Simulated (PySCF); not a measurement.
Ga(H)(F)(vinyl) (C₂H₄FGa), SMILES C=[CH][GaH][F]. Atoms are numbered in the order given.

```xyz
8

Ga     0.3093    -0.4003     0.0000
H      1.8492    -0.6674     0.0000
F     -0.6951    -1.8542     0.0000
C     -0.6572     1.2894     0.0000
C     -0.0067     2.4636     0.0000
H     -1.7541     1.2936     0.0000
H     -0.5325     3.4268     0.0000
H      1.0886     2.5254     0.0000
```

Geometry: B3LYP-D3(BJ)/def2-SVP. The structure was generated by enumeration; whether it is a known compound was not checked. Other conformers were not sampled.

Level of theory: PBE/def2-TZVP (PySCF).

ESP charges are fitted to the potential on shells at 1.4 to 2.0 van der Waals radii. Atomic charges (e):

| atom | ESP fit | meta-Löwdin | IAO | Löwdin | Mulliken |
|---|---|---|---|---|---|
| Ga1 | [?] | 0.67 | 0.86 | 0.32 | 0.45 |
| H2 | [?] | -0.06 | -0.13 | -0.08 | -0.05 |
| F3 | -0.43 | -0.48 | -0.51 | -0.12 | -0.36 |
| C4 | -0.33 | -0.31 | -0.43 | -0.33 | -0.21 |
| C5 | -0.33 | -0.20 | -0.25 | -0.19 | -0.21 |
| H6 | [?] | 0.13 | 0.16 | 0.15 | 0.13 |
| H7 | 0.19 | 0.13 | 0.16 | 0.12 | 0.12 |
| H8 | 0.14 | 0.12 | 0.15 | 0.13 | 0.13 |

**Question.** Some entries are withheld; supply them. (Estimate from the structure and the level; the computed values follow.)

**Answer.** 
- Ga1, ESP fit: 0.79
- H2, ESP fit: -0.19
- H6, ESP fit: 0.16
